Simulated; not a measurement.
Computed order of ionisation of strontium. At each step one electron was removed from each of the four highest sub-shells of the ion before, moves of one valence electron (up to charge 6) and the configuration listed by NIST were tried, and the lowest configuration was kept. All-electron calculation, Dirac Kohn-Sham, BLYP, spin-unpolarised, spherical densities, finite nucleus; Fermi nuclear charge, rms radius of each element as measured or else 0.836 A^(1/3) + 0.57 fm. Program: a radial shooting solver on a logarithmic mesh with Libxc functionals. Sub-shells are occupied by j as written (lower j first in brackets).

| species | lowest configuration found | NIST configuration | margin to the next tried (eV) | IE (eV) | NIST IE (eV) | kind |
|---|---|---|---|---|---|---|
| Sr | [Kr] 5s2 | same | 2.305 | 5.808 | 5.695 | exp. |
| Sr+ | [Kr] 5s1 | same | 1.848 | 11.125 | 11.030 | exp. |
| Sr2+ | [Kr] | same | 23.557 | 42.658 | 42.884 | exp. |
| Sr3+ | [Ar] 3d10 4s2 4p(1/2: 2, 3/2: 3) | same | 1.299 | 56.659 | 56.280 | semi-emp. |
| Sr4+ | [Ar] 3d10 4s2 4p(1/2: 2, 3/2: 2) | same | 1.408 | 71.420 | 71 | semi-emp. |
| Sr5+ | [Ar] 3d10 4s2 4p(1/2: 2, 3/2: 1) | same | 1.522 | 86.858 | 88 | theory |
| Sr6+ | [Ar] 3d10 4s2 4p(1/2: 2, 3/2: 0) | same | 1.639 | 104.66 | 104 | theory |
| Sr7+ | [Ar] 3d10 4s2 4p(1/2: 1, 3/2: 0) | same | 20.267 | 121.47 | 121.2 | semi-emp. |
| Sr8+ | [Ar] 3d10 4s2 | same | 20.812 | 160.08 | 158.3 | semi-emp. |
| Sr9+ | [Ar] 3d10 4s1 | same | 114.69 | 178.94 | 177.3 | exp. |
| Sr10+ | [Ar] 3d10 | same | 119.86 | 323.54 | 324.1 | exp. |
| Sr11+ | [Ar] 3d(3/2: 4, 5/2: 5) | same | 2.003 | 366.70 | 362 | theory |
| Sr12+ | [Ar] 3d(3/2: 4, 5/2: 4) | same | 2.103 | 411.61 | 408 | theory |
| Sr13+ | [Ar] 3d(3/2: 4, 5/2: 3) | same | 2.206 | 458.24 | 454 | theory |

Reference values: NIST Atomic Spectra Database (exp. = measured, semi-emp. = semi-empirical, theory = theoretical value adopted there). Spin polarisation and multiplet splitting are left out, so open shells lie too high by an amount that depends on their filling.

Beside tabulated values, note that spin-unpolarised runs miss the spin-polarisation part of the exchange energy of open shells.

Timing: 15 timed runs behind this needed 0.05 to 2.4 s of wall time each (median 0.07 s), on one thread (processor not recorded).
